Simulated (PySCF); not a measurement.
The vertical singlet excitations below were computed for one of the candidates. Method: TDDFT CAM-B3LYP/def2-SVPD, vertical, gas phase, core orbitals frozen in the response (PySCF 2.14.0, density-fitted response routines). Geometries: PBE0-D3(BJ)/def2-SVP, one conformer each.

```tsv
state	E (eV)	f
S1	4.72	0.084
S2	5.04	0.0039
S3	5.35	0.308
S4	5.68	0.0002
S5	5.75	0.0069
S6	6.45	0.0010
S7	6.65	0.145
S8	6.73	0.115
S9	7.12	0.446
S10	7.29	0.010
```

Triplets computed (Tamm–Dancoff): 3.53, 3.85, 4.34, 4.78 eV.

Orbital energies (eV): HOMO-3 -10.51, HOMO-2 -9.42, HOMO-1 -8.96, HOMO -7.60, LUMO 0.14, LUMO+1 0.51, LUMO+2 0.90.

**Question.** Which structure fits?
A. `o1c(-c2ccoc2)ccc1`
B. `CC(C)(C)c1ccoc1`
C. `Nc1ccc(B(O)O)nc1`

**Answer.** C. Its S1, at 4.72 eV, is the lowest among the candidates; the nearest of the others has S1 at 5.08 eV. S1 is HOMO→LUMO (77%), HOMO→LUMO+1 (15%). Löwdin shares by element: HOMO carbon 44% or more, nitrogen 25% or more (atoms not listed hold the other 31%); LUMO carbon 40% or more, nitrogen 24% or more (atoms not listed hold the other 35%). At the same level the other candidates give, for their lowest levels:
- `CC(C)(C)c1ccoc1`: 6.25 eV (f 0.148); 6.43 eV (f 0.000); 6.92 eV (f 0.006); 7.12 eV (f 0.040); 7.31 eV (f 0.001); T1 4.08 eV; HOMO -7.82, LUMO 1.26 eV
- `c1coc(-c2ccoc2)c1`: 5.08 eV (f 0.374); 5.91 eV (f 0.035); 5.99 eV (f 0.003); 6.17 eV (f 0.254); 6.47 eV (f 0.010); T1 3.22 eV; HOMO -7.20, LUMO 0.47 eV

Conformer computed: `[NH2:1][c:2]1[cH:3][cH:4][c:5]([B:6]([OH:7])[OH:8])[n:9][cH:10]1`: C4–C5–B6–O7 180°, H–N1–C2–C3 165°, H–N1–C2–C3 20°, H–O7–B6–C5 0°, H–O8–B6–C5 180°.

Timing: 3 timed runs behind this (TDDFT CAM-B3LYP/def2-SVPD; inputs of 16 to 21 atoms) took 2.5 to 3.7 min of wall time each, on one thread of Arm Neoverse V1 (where recorded). Some hosts were shared with other jobs.
